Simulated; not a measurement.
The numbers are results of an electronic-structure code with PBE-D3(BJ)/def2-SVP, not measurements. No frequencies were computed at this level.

Input:
```yaml
crystal:
  periodic: [false, false, false]
  atoms:
    - { symbol: S, position_ang: [-6.109142, -1.719894, -1.722375] }
    - { symbol: Si, position_ang: [-4.144282, -1.439806, -1.441702] }
    - { symbol: Si, position_ang: [-2.782929, -2.721493, -0.02456] }
    - { symbol: Si, position_ang: [-1.587457, -4.083384, -1.506501] }
    - { symbol: Si, position_ang: [-0.126885, -2.735981, -2.739837] }
    - { symbol: Si, position_ang: [-1.589908, -1.502716, -4.084895] }
    - { symbol: Si, position_ang: [-2.783313, -0.020295, -2.7212] }
    - { symbol: Si, position_ang: [-1.419966, 1.429912, -1.402519] }
    - { symbol: Si, position_ang: [0.027154, 2.747562, -2.750409] }
    - { symbol: Si, position_ang: [1.458675, 4.090359, -1.49007] }
    - { symbol: Si, position_ang: [2.683072, 2.718395, -0.054493] }
    - { symbol: Si, position_ang: [4.030017, 1.460907, -1.486429] }
    - { symbol: Si, position_ang: [2.673503, 0.037711, -2.74321] }
    - { symbol: Si, position_ang: [1.406711, 1.443912, -4.109584] }
    - { symbol: Si, position_ang: [1.337193, -1.407295, -1.409261] }
    - { symbol: Si, position_ang: [2.672699, -2.743694, 0.034251] }
    - { symbol: Si, position_ang: [4.03002, -1.488082, 1.457829] }
    - { symbol: Si, position_ang: [2.683331, -0.05769, 2.717436] }
    - { symbol: Si, position_ang: [1.458652, -1.494176, 4.088356] }
    - { symbol: Si, position_ang: [0.026684, -2.752809, 2.744253] }
    - { symbol: Si, position_ang: [1.407892, -4.111122, 1.441352] }
    - { symbol: Si, position_ang: [-1.420483, -1.404203, 1.427798] }
    - { symbol: Si, position_ang: [-2.785363, 0.039949, 2.732544] }
    - { symbol: Si, position_ang: [-1.537278, 1.470306, 4.082539] }
    - { symbol: Si, position_ang: [-0.111023, 2.723026, 2.726942] }
    - { symbol: Si, position_ang: [-1.536291, 4.080918, 1.475459] }
    - { symbol: Si, position_ang: [-2.78509, 2.733014, 0.043222] }
    - { symbol: Si, position_ang: [-4.130073, 1.332943, 1.334143] }
    - { symbol: Si, position_ang: [1.342176, 1.39226, 1.393597] }
    - { symbol: Si, position_ang: [-0.04918, -0.002357, -0.002157] }
    - { symbol: H, position_ang: [-3.672865, -3.546483, 0.817464] }
    - { symbol: H, position_ang: [-2.551379, -4.711039, -2.428548] }
    - { symbol: H, position_ang: [-0.96724, -5.235394, -0.850624] }
    - { symbol: H, position_ang: [0.717716, -3.591882, -3.597835] }
    - { symbol: H, position_ang: [-2.555771, -2.425709, -4.708406] }
    - { symbol: H, position_ang: [-0.973262, -0.848568, -5.239822] }
    - { symbol: H, position_ang: [-3.672842, 0.8228, -3.545526] }
    - { symbol: H, position_ang: [-0.855277, 3.586633, -3.587066] }
    - { symbol: H, position_ang: [0.769952, 5.189441, -0.811474] }
    - { symbol: H, position_ang: [2.382497, 4.796237, -2.39465] }
    - { symbol: H, position_ang: [3.53192, 3.54934, 0.823856] }
    - { symbol: H, position_ang: [5.123292, 0.765807, -0.805095] }
    - { symbol: H, position_ang: [4.749469, 2.37017, -2.395276] }
    - { symbol: H, position_ang: [3.513449, -0.84251, -3.581628] }
    - { symbol: H, position_ang: [0.667464, 0.722757, -5.148243] }
    - { symbol: H, position_ang: [2.295064, 2.315199, -4.896471] }
    - { symbol: H, position_ang: [3.512149, -3.581599, -0.846951] }
    - { symbol: H, position_ang: [4.751038, -2.397327, 2.365405] }
    - { symbol: H, position_ang: [5.122046, -0.805238, 0.762227] }
    - { symbol: H, position_ang: [3.532608, 0.819363, 3.549328] }
    - { symbol: H, position_ang: [0.770083, -0.815897, 5.187716] }
    - { symbol: H, position_ang: [2.381971, -2.399537, 4.793856] }
    - { symbol: H, position_ang: [-0.855749, -3.590257, 3.582542] }
    - { symbol: H, position_ang: [0.671199, -5.152761, 0.722002] }
    - { symbol: H, position_ang: [2.298328, -4.8947, 2.31361] }
    - { symbol: H, position_ang: [-3.626597, -0.83305, 3.574468] }
    - { symbol: H, position_ang: [-2.424868, 2.368064, 4.839505] }
    - { symbol: H, position_ang: [-0.828774, 0.750736, 5.142759] }
    - { symbol: H, position_ang: [0.769173, 3.561536, 3.566671] }
    - { symbol: H, position_ang: [-2.423785, 4.837421, 2.373686] }
    - { symbol: H, position_ang: [-0.827056, 5.141418, 0.756976] }
    - { symbol: H, position_ang: [-3.625768, 3.576657, -0.828657] }
    - { symbol: H, position_ang: [-4.854578, 0.427341, 0.426762] }
    - { symbol: H, position_ang: [-5.182417, 2.055252, 2.057024] }
basis:
  gaussian: { orbitals: def2-svp }
hamiltonian:
  xc: pbe
  dispersion: d3bj
relax:
  max_steps: 150
  f_tol: 0.02
scf:
  lower_state_search: light
```

Output:

```
[...]
7861 factors; their error is unknown
mean field evaluation 1: about -239644.8836 eV, gradient 4.4e1 eV
mean field evaluation 2: about -239621.9620 eV, gradient 9.6e1 eV
mean field evaluation 4: about -239652.7759 eV, gradient 1.0e1 eV
mean field evaluation 8: about -239653.1421 eV, gradient 8.3e-1 eV
mean field evaluation 16: about -239652.2352 eV, gradient 2.5e-2 eV
mean field -239652.23520878 eV, -8807.0572018033 hartree, gradient 6.6e-5 eV, S^2 0.000000; 0 other end points of the search recorded, 0 dependent functions left out
reference -239652.23530620 eV, -8807.0572053835 hartree; 228, 228 occupied and 482, 482 virtual orbitals, 7861 factors
relax step   1: F+E_penalty+E_count = -239657.50738112 eV  Δ(F+E_penalty+E_count) = +0.000e0 eV  max|allowed force component| = 5.924e-1 eV/Å  Δτ_max = 0.0000 Å  (39 SCF iters, accepted)
these checks for a lower state are left out or cut short: starts, cluster_reference, orbital_swaps, neighbouring_geometries, increment
7861 factors; their error is unknown
mean field evaluation 32: about -239652.7868 eV, gradient 1.7e-5 eV
mean field -239652.78680272 eV, -8807.0774725069 hartree, gradient 1.7e-5 eV, S^2 0.000000; 0 other end points of the search recorded, 0 dependent functions left out
reference -239652.78689958 eV, -8807.0774760664 hartree; 228, 228 occupied and 482, 482 virtual orbitals, 7861 factors
relax step   2: F+E_penalty+E_count = -239658.16306573 eV  Δ(F+E_penalty+E_count) = -6.557e-1 eV  max|allowed force component| = 3.607e-1 eV/Å  Δτ_max = 0.1780 Å  (36 SCF iters, accepted)
these checks for a lower state are left out or cut short: starts, cluster_reference, orbital_swaps, neighbouring_geometries, increment
7861 factors; their error is unknown
mean field -239653.07742003 eV, -8807.0881524957 hartree, gradient 1.8e-5 eV, S^2 0.000000; 0 other end points of the search recorded, 0 dependent functions left out
reference -239653.07751790 eV, -8807.0881560924 hartree; 228, 228 occupied and 482, 482 virtual orbitals, 7861 factors
relax step   3: F+E_penalty+E_count = -239658.39776580 eV  Δ(F+E_penalty+E_count) = -2.347e-1 eV  max|allowed force component| = 1.031e-1 eV/Å  Δτ_max = 0.1111 Å  (36 SCF iters, accepted)
these checks for a lower state are left out or cut short: starts, cluster_reference, orbital_swaps, neighbouring_geometries, increment
7861 factors; their error is unknown
mean field -239653.08969081 eV, -8807.0886034389 hartree, gradient 1.9e-5 eV, S^2 0.000000; 0 other end points of the search recorded, 0 dependent functions left out
reference -239653.08978858 eV, -8807.0886070318 hartree; 228, 228 occupied and 482, 482 virtual orbitals, 7861 factors
relax step   4: F+E_penalty+E_count = -239658.42556999 eV  Δ(F+E_penalty+E_count) = -2.780e-2 eV  max|allowed force component| = 8.817e-2 eV/Å  Δτ_max = 0.0890 Å  (36 SCF iters, accepted)
these checks for a lower state are left out or cut short: starts, cluster_reference, orbital_swaps, neighbouring_geometries, increment
7861 factors; their error is unknown
mean field -239653.09440138 eV, -8807.0887765488 hartree, gradient 1.7e-5 eV, S^2 0.000000; 0 other end points of the search recorded, 0 dependent functions left out
reference -239653.09449912 eV, -8807.0887801407 hartree; 228, 228 occupied and 482, 482 virtual orbitals, 7861 factors
relax step   5: F+E_penalty+E_count = -239658.43889298 eV  Δ(F+E_penalty+E_count) = -1.332e-2 eV  max|allowed force component| = 1.127e-1 eV/Å  Δτ_max = 0.0980 Å  (35 SCF iters, accepted)
these checks for a lower state are left out or cut short: starts, cluster_reference, orbital_swaps, neighbouring_geometries, increment
7861 factors; their error is unknown
mean field -239653.09744825 eV, -8807.0888885193 hartree, gradient 1.2e-5 eV, S^2 0.000000; 0 other end points of the search recorded, 0 dependent functions left out
reference -239653.09754597 eV, -8807.0888921106 hartree; 228, 228 occupied and 482, 482 virtual orbitals, 7861 factors
relax step   6: F+E_penalty+E_count = -239658.44390533 eV  Δ(F+E_penalty+E_count) = -5.012e-3 eV  max|allowed force component| = 7.012e-2 eV/Å  Δτ_max = 0.0655 Å  (36 SCF iters, accepted)
these checks for a lower state are left out or cut short: starts, cluster_reference, orbital_swaps, neighbouring_geometries, increment
7861 factors; their error is unknown
mean field evaluation 64: about -239653.1008 eV, gradient 4.8e-4 eV
mean field -239653.10084023 eV, -8807.0890131725 hartree, gradient 1.4e-5 eV, S^2 0.000000; 0 other end points of the search recorded, 0 dependent functions left out
reference -239653.10093793 eV, -8807.0890167627 hartree; 228, 228 occupied and 482, 482 virtual orbitals, 7861 factors
relax step   7: F+E_penalty+E_count = -239658.44852922 eV  Δ(F+E_penalty+E_count) = -4.624e-3 eV  max|allowed force component| = 5.765e-2 eV/Å  Δτ_max = 0.1146 Å  (36 SCF iters, accepted)
these checks for a lower state are left out or cut short: starts, cluster_reference, orbital_swaps, neighbouring_geometries, increment
7861 factors; their error is unknown
mean field -239653.10384426 eV, -8807.0891235685 hartree, gradient 1.3e-5 eV, S^2 0.000000; 0 other end points of the search recorded, 0 dependent functions left out
reference -239653.10394198 eV, -8807.0891271596 hartree; 228, 228 occupied and 482, 482 virtual orbitals, 7861 factors
relax step   8: F+E_penalty+E_count = -239658.45016686 eV  Δ(F+E_penalty+E_count) = -1.638e-3 eV  max|allowed force component| = 2.501e-2 eV/Å  Δτ_max = 0.0300 Å  (37 SCF iters, accepted)
these checks for a lower state are left out or cut short: starts, cluster_reference, orbital_swaps, neighbouring_geometries, increment
7861 factors; their error is unknown
mean field -239653.10569246 eV, -8807.0891914884 hartree, gradient 1.3e-5 eV, S^2 0.000000; 0 other end points of the search recorded, 0 dependent functions left out
reference -239653.10579021 eV, -8807.0891950808 hartree; 228, 228 occupied and 482, 482 virtual orbitals, 7861 factors
relax step   9: F+E_penalty+E_count = -239658.45107254 eV  Δ(F+E_penalty+E_count) = -9.057e-4 eV  max|allowed force component| = 2.889e-2 eV/Å  Δτ_max = 0.0157 Å  (37 SCF iters, accepted)
these checks for a lower state are left out or cut short: starts, cluster_reference, orbital_swaps, neighbouring_geometries, increment
7861 factors; their error is unknown
mean field -239653.10574653 eV, -8807.0891934755 hartree, gradient 2.0e-5 eV, S^2 0.000000; 0 other end points of the search recorded, 0 dependent functions left out
reference -239653.10584430 eV, -8807.0891970686 hartree; 228, 228 occupied and 482, 482 virtual orbitals, 7861 factors
relax step  10: F+E_penalty+E_count = -239658.45118089 eV  Δ(F+E_penalty+E_count) = -1.083e-4 eV  max|allowed force component| = 8.363e-3 eV/Å  Δτ_max = 0.0084 Å  (29 SCF iters, accepted)
7861 factors; their error is unknown
mean field evaluation 96: about -239654.0190 eV, gradient 7.9e-1 eV
mean field -239653.10574653 eV, -8807.0891934755 hartree, gradient 2.0e-5 eV, S^2 0.000000; 1 other end points of the search recorded, 0 dependent functions left out
reference -239653.10584430 eV, -8807.0891970686 hartree; 228, 228 occupied and 482, 482 virtual orbitals, 7861 factors
Total energy: -239658.45127866 eV, -8807.2856381581 hartree
Atom 0 at    -6.002342    -1.876632    -1.877892 Å, force    -0.001702    -0.002904    -0.002878 eV/Å
Atom 1 at    -4.165127    -1.334641    -1.335589 Å, force     0.004223     0.002744     0.002636 eV/Å
Atom 2 at    -2.823419    -2.666424     0.088141 Å, force    -0.001162     0.008260    -0.001838 eV/Å
Atom 3 at    -1.649997    -4.033420    -1.438802 Å, force    -0.000680    -0.003966     0.002376 eV/Å
Atom 4 at    -0.167293    -2.700143    -2.703095 Å, force     0.000955    -0.000126     0.000009 eV/Å
Atom 5 at    -1.650668    -1.434964    -4.034792 Å, force    -0.000797     0.002466    -0.003960 eV/Å
Atom 6 at    -2.823795     0.090655    -2.666066 Å, force    -0.000949    -0.001815     0.008363 eV/Å
Atom 7 at    -1.351759     1.393350    -1.367132 Å, force    -0.002132    -0.000583    -0.000344 eV/Å
Atom 8 at     0.009682     2.734918    -2.743689 Å, force    -0.000372     0.000533     0.000357 eV/Å
Atom 9 at     1.456972     4.086482    -1.462795 Å, force     0.000913     0.000586     0.003064 eV/Å
Atom 10 at     2.699755     2.699065    -0.016207 Å, force    -0.000702    -0.001380    -0.000821 eV/Å
Atom 11 at     4.023714     1.428361    -1.501890 Å, force     0.001273    -0.000186     0.000123 eV/Å
Atom 12 at     2.650762    -0.035202    -2.746861 Å, force    -0.000044    -0.000124    -0.000674 eV/Å
Atom 13 at     1.421650     1.438568    -4.116961 Å, force    -0.000720     0.000380    -0.001092 eV/Å
Atom 14 at     1.275265    -1.378118    -1.379575 Å, force    -0.000187     0.001023     0.000960 eV/Å
Atom 15 at     2.650672    -2.746968    -0.038168 Å, force    -0.000048    -0.000691    -0.000183 eV/Å
Atom 16 at     4.023999    -1.503096     1.425960 Å, force     0.001300     0.000182    -0.000162 eV/Å
Atom 17 at     2.700270    -0.018774     2.698485 Å, force    -0.000739    -0.000784    -0.001370 eV/Å
Atom 18 at     1.457589    -1.466469     4.084826 Å, force     0.000968     0.003100     0.000596 eV/Å
Atom 19 at     0.010069    -2.746191     2.732388 Å, force    -0.000343     0.000323     0.000549 eV/Å
Atom 20 at     1.422116    -4.118318     1.434914 Å, force    -0.000660    -0.001047     0.000385 eV/Å
Atom 21 at    -1.351553    -1.368582     1.392087 Å, force    -0.002072    -0.000365    -0.000550 eV/Å
Atom 22 at    -2.729936    -0.010159     2.734613 Å, force    -0.001063    -0.000355    -0.002252 eV/Å
Atom 23 at    -1.531222     1.506848     4.080751 Å, force    -0.002397    -0.002791     0.000704 eV/Å
Atom 24 at    -0.029921     2.714868     2.717930 Å, force     0.001153     0.002251     0.002232 eV/Å
Atom 25 at    -1.531117     4.078989     1.511262 Å, force    -0.002479     0.000743    -0.002907 eV/Å
Atom 26 at    -2.729951     2.734521    -0.007159 Å, force    -0.000993    -0.002230    -0.000301 eV/Å
Atom 27 at    -4.040926     1.193126     1.194505 Å, force    -0.000430    -0.001187    -0.001259 eV/Å
Atom 28 at     1.330663     1.350497     1.351765 Å, force    -0.000740     0.001313     0.001270 eV/Å
Atom 29 at    -0.037519    -0.000661    -0.000672 Å, force    -0.000781    -0.000249    -0.000289 eV/Å
Atom 30 at    -3.706535    -3.501837     0.982459 Å, force     0.000476     0.000832    -0.001593 eV/Å
Atom 31 at    -2.653479    -4.624590    -2.398583 Å, force     0.000528     0.000071    -0.000378 eV/Å
Atom 32 at    -0.953625    -5.162967    -0.729285 Å, force     0.001505    -0.000777    -0.001420 eV/Å
Atom 33 at     0.667379    -3.590848    -3.594795 Å, force    -0.000297     0.000346     0.000314 eV/Å
Atom 34 at    -2.654355    -2.394426    -4.626147 Å, force     0.000667    -0.000437     0.000047 eV/Å
Atom 35 at    -0.954963    -0.724551    -5.164183 Å, force     0.001525    -0.001410    -0.000762 eV/Å
Atom 36 at    -3.707116     0.985792    -3.500387 Å, force     0.000473    -0.001624     0.000829 eV/Å
Atom 37 at    -0.892591     3.600990    -3.592252 Å, force     0.000137    -0.000111     0.000264 eV/Å
Atom 38 at     0.707090     5.161263    -0.723619 Å, force     0.000090    -0.000485     0.000063 eV/Å
Atom 39 at     2.432786     4.755509    -2.401612 Å, force    -0.001268    -0.000301     0.000113 eV/Å
Atom 40 at     3.590638     3.543609     0.865799 Å, force     0.000229    -0.001147    -0.000020 eV/Å
Atom 41 at     5.146143     0.712935    -0.802455 Å, force     0.000625    -0.000166    -0.000367 eV/Å
Atom 42 at     4.635638     2.399603    -2.484529 Å, force    -0.000140    -0.000508    -0.000480 eV/Å
Atom 43 at     3.514406    -0.933471    -3.602401 Å, force    -0.000358     0.000374     0.000163 eV/Å
Atom 44 at     0.655708     0.722092    -5.194978 Å, force    -0.000280     0.000773    -0.000419 eV/Å
Atom 45 at     2.406226     2.372198    -4.780398 Å, force     0.000568    -0.000351     0.000534 eV/Å
Atom 46 at     3.514090    -3.601714    -0.937409 Å, force    -0.000325     0.000164     0.000400 eV/Å
Atom 47 at     4.636666    -2.486387     2.396067 Å, force    -0.000184    -0.000497    -0.000499 eV/Å
Atom 48 at     5.145874    -0.802701     0.710600 Å, force     0.000652    -0.000408    -0.000152 eV/Å
Atom 49 at     3.591311     0.862445     3.543684 Å, force     0.000226    -0.000030    -0.001137 eV/Å
Atom 50 at     0.707925    -0.728004     5.160249 Å, force     0.000075     0.000018    -0.000467 eV/Å
Atom 51 at     2.433364    -2.405915     4.753025 Å, force    -0.001264     0.000098    -0.000299 eV/Å
Atom 52 at    -0.892076    -3.595495     3.597865 Å, force     0.000138     0.000267    -0.000098 eV/Å
Atom 53 at     0.656466    -5.196277     0.718040 Å, force    -0.000311    -0.000344     0.000741 eV/Å
Atom 54 at     2.407149    -4.781853     2.368002 Å, force     0.000527     0.000467    -0.000362 eV/Å
Atom 55 at    -3.626868    -0.886308     3.577428 Å, force     0.000812    -0.000724    -0.000057 eV/Å
Atom 56 at    -2.507227     2.500497     4.665313 Å, force     0.000690     0.000309    -0.000926 eV/Å
Atom 57 at    -0.859614     0.789510     5.219637 Å, force     0.000570     0.001477     0.000258 eV/Å
Atom 58 at     0.853155     3.581735     3.585714 Å, force     0.001120    -0.000675    -0.000694 eV/Å
Atom 59 at    -2.507119     4.662708     2.505408 Å, force     0.000699    -0.000947     0.000332 eV/Å
Atom 60 at    -0.859352     5.218488     0.795044 Å, force     0.000570     0.000275     0.001504 eV/Å
Atom 61 at    -3.626891     3.578356    -0.882318 Å, force     0.000789    -0.000084    -0.000721 eV/Å
Atom 62 at    -4.537236     0.158040     0.158295 Å, force     0.000763     0.002802     0.002915 eV/Å
Atom 63 at    -5.279293     1.800488     1.802548 Å, force     0.001379    -0.000366    -0.000368 eV/Å
Dipole moment:     0.747280     0.330317     0.330609 e Å
```

Cost: very roughly 50 core-minutes.
